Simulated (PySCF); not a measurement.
One ligand changed at a time: L-Cu-X. All species are isolated molecules in the gas phase. One relaxed conformer stands for each flexible species; it need not be the lowest. Multiplicities are imposed; where one is given, others were not computed.

The dipole moment from two functionals at the same geometries (TPSS-D3(BJ)/def2-SVP), both in PySCF: PBE-D3(BJ)/def2-TZVP and B3LYP-D3(BJ)/def2-TZVP. B3LYP has the VWN-RPA correlation part, as in Gaussian. 

| species | B3LYP-D3(BJ)/def2-TZVP (D) |
|---|---|
| L = CO, X = H ([Cu(CO)(H)]) | 3.20 |
| L = NH3, X = CN ([Cu(NH3)(CN)]) | 11.11 |
| L = C2H4, X = CH3 | 4.02 |
| L = C2H4, X = H | 4.37 |

Problem. What does PBE-D3(BJ)/def2-TZVP give for each?

Solution. 
- L = CO, X = H ([Cu(CO)(H)]): 2.83
- L = NH3, X = CN ([Cu(NH3)(CN)]): 10.87
- L = C2H4, X = CH3: 3.54
- L = C2H4, X = H: 3.99
Over these rows, drawn at random from the members with no instability flagged (it was tested for open shells, ions and some series alone), PBE minus B3LYP-D3(BJ): mean -0.37 D, from -0.49 D to -0.24 D.
